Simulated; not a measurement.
All-electron atom: Mo4+ in [Kr] 4d2. Method: scalar-relativistic Kohn-Sham, SCAN, spin-polarised, spherical densities, finite nucleus; open shells are filled with parallel spins first (spin-orbit coupling, left out, can overturn this in heavy ions); meta-GGA in the generalised Kohn-Sham scheme; Fermi nuclear charge, rms radius 4.4091 fm; computed with a radial shooting solver on a logarithmic mesh with Libxc functionals.

X-ray form factor f0, the Fourier transform of the density (f0(0) = 38):

sin(theta)/lambda (1/angstrom)  f0 (electrons)
0.05                                    37.607
0.1                                     36.489
0.15                                    34.810
0.2                                     32.789
0.25                                    30.636
0.3                                     28.520
0.4                                     24.785
0.5                                     21.864
0.6                                     19.586
0.8                                     15.989
1                                       12.943
1.25                                     9.889
1.5                                      7.827
2                                        5.803

Run time: the calculation behind this took 0.27 s on one thread (processor not recorded).
